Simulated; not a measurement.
```yaml
crystal:
  periodic: [false, false, false]
  atoms:
    - {symbol: K, position_ang: [-0.000242, 0.001912, -0.004401]}
    - {symbol: Br, position_ang: [0.287487, -2.865755, -0.913254]}
    - {symbol: Br, position_ang: [-0.287246, 2.863833, 0.917644]}
basis:
  gaussian: {orbitals: def2-TZVPD}
total_charge: -1
hamiltonian: {xc: {name: HF}}
correlation: {method: mp2, frozen_orbitals: {K: 0}}
scf: {lower_state_search: full}
output: {forces: true}
```

```sh
$ dft run in.yaml --threads 4 --pin off --events-out ev --progress --plain --max-ram 3916MiB
```

Output, abridged:

```
Functional definition: HF
Error: "frozen_orbitals" has no count for Br
```

What is wrong with this run?

Frozen orbitals are typed for one element alone, and the program wants a count for each (the count typed has to fit that element's core, too). The program refused the input.

Cost: the calculation behind this (3 atoms in its input) lasted 0.15 s of wall time on 4 threads of Intel Xeon at 2.5 GHz. The host was shared with other jobs. The program was a development build.
